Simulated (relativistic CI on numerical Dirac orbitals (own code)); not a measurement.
# Electric-dipole lines of Md75+

Computed by Dirac-Coulomb-Breit CI, separate exchange-only KLI orbitals for each configuration, a model potential for QED, unscaled Slater integrals (own radial code, finite nucleus).

Configuration list (outside the closed core [Ne]): 3s2 3p6 3d8, 3s2 3p5 3d9, 3s2 3p4 3d10, 3s 3p6 3d9, 3p6 3d10, 3s 3p5 3d10, 3s2 3p6 3d7 4s, 3s2 3p6 3d7 4p, 3s2 3p4 3d9 4s, 3s2 3p6 3d7 4d, 3s2 3p5 3d8 4s, 3s2 3p6 3d7 4f, 3s2 3p4 3d9 4p, 3s2 3p4 3d9 4d, 3s2 3p6 3d6 4s2, 3s2 3p5 3d8 4p. Levels of other configurations are missing.

```tsv
λ vac (Å)	Lower	Upper	A (s⁻¹)	gf	Branching (%)
2.8710	3s2 3p6 3d8 3F_4 [1]	3s2 3p5 3d8 4s 3D°_3 [130]	7.37e+13	6.37e-01	80.9
2.8996	3s2 3p6 3d8 3F_4 [1]	3s2 3p5 3d8 4s 3F°_4 [123]	6.44e+13	7.30e-01	92.0
2.9152	3s2 3p6 3d8 1D_2 [2]	3s2 3p5 3d8 4s 3D°_3 [121]	8.36e+13	7.45e-01	89.8
2.9190	3s2 3p6 3d8 3F_4 [1]	3s2 3p5 3d8 4s 3G°_5 [117]	1.02e+14	1.43e+00	99.4
2.9840	3s2 3p6 3d8 3F_4 [1]	3s2 3p6 3d7 4p 3F°_4 [95]	6.75e+13	8.11e-01	90.8
3.1771	3s2 3p6 3d8 3F_4 [1]	3s2 3p6 3d7 4p 3G°_5 [71]	4.84e+13	8.06e-01	99.7
5.7916	3s2 3p6 3d8 3F_2 [8]	3s2 3p5 3d9 3D°_1 [23]	6.67e+13	1.01e+00	73.2
5.8137	3s2 3p6 3d8 3F_3 [4]	3s2 3p5 3d9 3F°_3 [21]	2.10e+13	7.46e-01	26.0
5.8281	3s2 3p5 3d9 3F°_3 [16]	3s2 3p4 3d10 1D_2 [29]	7.91e+13	2.01e+00	75.2
5.8703	3s2 3p6 3d8 1G_4 [6]	3s2 3p5 3d9 3F°_3 [21]	5.40e+13	1.95e+00	66.8
6.3207	3s2 3p5 3d9 3F°_4 [10]	3s 3p6 3d9 3D_3 [24]	5.59e+13	2.34e+00	65.2
13.955	3s2 3p6 3d8 3F_4 [1]	3s2 3p5 3d9 3D°_3 [12]	7.51e+12	1.53e+00	91.4
14.343	3s2 3p6 3d8 1G_4 [6]	3s2 3p5 3d9 3F°_3 [16]	4.57e+12	9.86e-01	82.3
14.582	3s2 3p6 3d8 1D_2 [2]	3s2 3p5 3d9 1D°_2 [11]	4.03e+12	6.42e-01	96.8
15.688	3s2 3p6 3d7 4p 3G°_5 [37]	3s2 3p6 3d7 4d 3H_6 [139]	9.02e+12	4.33e+00	98.9
16.893	3s2 3p6 3d7 4s 5F_4 [43]	3s2 3p6 3d7 4p 5G°_5 [157]	8.14e+12	3.83e+00	77.0
16.902	3s2 3p6 3d7 4s 5F_5 [30]	3s2 3p6 3d7 4p 5G°_6 [93]	8.06e+12	4.49e+00	100.0
16.911	3s2 3p6 3d7 4s 3D_3 [34]	3s2 3p6 3d7 4p 3F°_4 [100]	7.43e+12	2.87e+00	60.3
16.916	3s2 3p6 3d7 4s 5F_5 [46]	3s2 3p6 3d7 4p 5G°_6 [160]	8.08e+12	4.50e+00	98.0
16.967	3s2 3p6 3d7 4s 3H_6 [51]	3s2 3p6 3d7 4p 3I°_7 [168]	8.20e+12	5.31e+00	100.0
```

Terms are leading LS components. Brackets give the number of a level in order of energy, since labels repeat. The list gives strong lines, with weight on those to low levels, without lines whose two gauges differ by over a factor of 2.5, among the lowest 200 of 1385 levels, so that lines to higher ones, which can be the strongest, are missing. Levels whose partners in the same complex of configurations lie outside the list can be far off, and so can their lines. Rates are taken at the computed energies, electric ones in the length gauge.

At this charge energies of transitions that change n are usually good to better than 1 %, and those within a shell (Δn = 0) to a few per cent.

LS names give the leading component of a level, which can be under half, so a name can repeat, a term be missing and a line seem to break the LS rules.

Cost: the calculation behind this needed 0.73 s (wall time) on one thread (processor not recorded).
